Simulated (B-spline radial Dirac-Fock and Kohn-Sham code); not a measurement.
**Pa⁸⁶⁺: eigenvalues, ΔSCF and the reference**

System: Pa⁸⁶⁺, [He] 2s2 2p1.

The density-functional columns are spherical, spin-unpolarised Dirac-Kohn-Sham results without Breit or QED terms: −ε is minus the orbital energy of the initial state and ΔSCF the difference of two total energies. The reference in the last column comes from multi-electron Dirac-Fock with separately optimised hole states, Breit and Lamb-shift corrections added in first order. All numbers are from a radial finite-basis atomic code, in eV; a selection of levels is shown. The Kohn-Sham columns are given as differences from the reference. For the 1s level of heavy atoms much of the gap between ΔSCF and the reference is the Breit and QED part, -614.7 eV here; for other levels the error of the functional can be larger.

| level | LDA −ε − DF | LDA ΔSCF − DF | Dirac-Fock |
| --- | --- | --- | --- |
| K | -203.4 | +637.6 | 124368.5 |
| L1 | -104.8 | +101.1 | 31096.0 |
| L2,3 | -196.7 | +29.5 | 28208.6 |

Values without a named source are computed, but for edge energies of neutral atoms, which are taken from tables.
